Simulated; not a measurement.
Reactions of C₂H₈SiSn (`C[SiH]1[CH2][SnH2]1`).

Gas-phase electronic energies from the program, PBE0-D4/def2-TZVP geometries. CCSD(T)/CBS is the MP2 limit (def2-TZVPP, def2-QZVPP) plus CCSD(T) − MP2 in def2-TZVPP, frozen cores. This one scheme is used for every species, atoms too. Functionals use def2-TZVPP. B3LYP here is the variant with VWN-RPA as its local correlation; programs differ in this. No spin–orbit coupling; open shells (•) take unrestricted orbitals. Spin–orbit coupling would lower the free atoms: a little for C, Si; strongly for Sn. Elements past krypton have def2 core potentials. Bonds to Ga, Sn are less sure, by a few kJ/mol each and by 10 to 20 or more in all where they break to atoms, as the def2 sets lack core-valence functions. Scalar relativity is left out up to krypton. One conformer a species, not always the lowest.

| reaction | CCSD(T)/CBS(def2) (kJ/mol) |
| --- | --- |
| `C[SiH]1[CH2][SnH2]1` → 2 C• + 8 H• + Si• + Sn• | 3912 |
| `C[SiH]1[CH2][SnH2]1` → `[SnH3][CH]1C[SiH2]1` | 85 |
| `C[SiH]1[CH2][SnH2]1` → `[SiH3][CH]1[CH2][SnH2]1` | 53 |
| `C[SiH]1[CH2][SnH2]1` → `C1[CH2][SnH2][SiH2]1` | ? |
| `C[SiH]1[CH2][SnH2]1` + `[SH][Ga]([Cl])[Cl]` → `C[S][Ga]([Cl])[Cl]` + `[CH2]1[SiH2][SnH2]1` | ? |
| `C[SiH]1[CH2][SnH2]1` + H₂ → `[CH2]1[SiH2][SnH2]1` + CH₄ | -22 |
| `C[SiH]1[CH2][SnH2]1` → `[CH2]1[SiH2][SnH2]1` + `[CH2]` (triplet) | 481 |
| `C[SiH]1[CH2][SnH2]1` + `N=CS` → `C/N=C/S` + `[CH2]1[SiH2][SnH2]1` | ? |
| `C[SiH]1[CH2][SnH2]1` → `C=C[SiH2][SnH3]` | 18 |
| `C[SiH]1[CH2][SnH2]1` → `[SiH3][SnH]1[CH2][CH2]1` | 21 |

Task: Fill in the missing values. (An estimate is asked.)

Result: the program gave: `C[SiH]1[CH2][SnH2]1` → `C1[CH2][SnH2][SiH2]1`: -10.2 kJ/mol; `C[SiH]1[CH2][SnH2]1` + `[SH][Ga]([Cl])[Cl]` → `C[S][Ga]([Cl])[Cl]` + `[CH2]1[SiH2][SnH2]1`: +58.2 kJ/mol; `C[SiH]1[CH2][SnH2]1` + `N=CS` → `C/N=C/S` + `[CH2]1[SiH2][SnH2]1`: +68.0 kJ/mol.

Largest T1 diagnostic: 0.016, for `[SiH3][CH]1[CH2][SnH2]1`.

Wall times of runs on species here (2 to 12 atoms): PBE0-D4/def2-TZVPP single point (14 runs), 0.05 to 5.5 s each; MP2/def2-QZVPP single point (10 runs), 16 to 33 s each; PBE0-D4/def2-TZVP relaxation (14 runs), 0.15 to 62 s each; PBE0-D4/def2-TZVP vibrational analysis (8 runs), 0.15 s to 3 min each. They ran on 2 to 4 threads of various AMD EPYC, Arm Neoverse and Intel Xeon processors (where recorded). Some hosts were shared with other jobs. The program was a development build.
